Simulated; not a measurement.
Reactions of tetramethylsilane, C$_{4}$H$_{12}$Si.

Gas-phase electronic energies from the program, PBE0-D4/def2-TZVP geometries. CCSD(T)/CBS adds triple-zeta CCSD(T) − MP2 to the extrapolated MP2 energy (def2 sets, frozen cores). This one scheme is used for every species. Functionals use def2-TZVPP. For Ge, Se outer-core shells are correlated without core-valence functions, which leaves a few kJ/mol of doubt a bond. Scalar relativity is left out up to krypton. One conformer a species, not always the lowest.

```json
{"reaction": "tetramethylsilane + BH₃ → `B[Si](C)(C)C` + CH₄", "r2SCAN-D4 (kJ/mol)": "17", "MP2/CBS(def2) (kJ/mol)": "28", "PBE0-D4 (kJ/mol)": "14", "CCSD(T)/CBS(def2) (kJ/mol)": "21"}
{"reaction": "tetramethylsilane + `C[NH][GeH]([OH])[Cl]` → `C[NH][GeH]([Cl])[O]C` + trimethylsilane", "r2SCAN-D4 (kJ/mol)": "101", "MP2/CBS(def2) (kJ/mol)": "108", "PBE0-D4 (kJ/mol)": "99", "CCSD(T)/CBS(def2) (kJ/mol)": "101"}
{"reaction": "tetramethylsilane + `NC[SeH]` → `C[Se]CN` + trimethylsilane", "r2SCAN-D4 (kJ/mol)": "29", "MP2/CBS(def2) (kJ/mol)": "30", "PBE0-D4 (kJ/mol)": "29", "CCSD(T)/CBS(def2) (kJ/mol)": "31"}
{"reaction": "tetramethylsilane + `CC(N)S` → `CSC(C)N` + trimethylsilane", "r2SCAN-D4 (kJ/mol)": "33", "MP2/CBS(def2) (kJ/mol)": "35", "PBE0-D4 (kJ/mol)": "33", "CCSD(T)/CBS(def2) (kJ/mol)": "36"}
{"reaction": "tetramethylsilane + `N=C(O)Cl` → `C/N=C(/O)Cl` + trimethylsilane", "r2SCAN-D4 (kJ/mol)": "68", "MP2/CBS(def2) (kJ/mol)": "69", "PBE0-D4 (kJ/mol)": "65", "CCSD(T)/CBS(def2) (kJ/mol)": "68"}
```

Largest T1 diagnostic: 0.013, for `N=C(O)Cl`.

Wall times of runs on species here (4 to 17 atoms): PBE0-D4/def2-TZVPP single point (13 runs), 0.25 to 7 s each on 2 to 4 threads, plus one NVIDIA H100 GPU for 2 of the runs; PBE0-D4/def2-TZVP vibrational analysis (8 runs), 1.7 s to 4.7 min each on 2 to 4 threads. They ran on various AMD EPYC and Arm Neoverse processors (where recorded). Some hosts and some GPUs were shared with other jobs. The program was a development build.
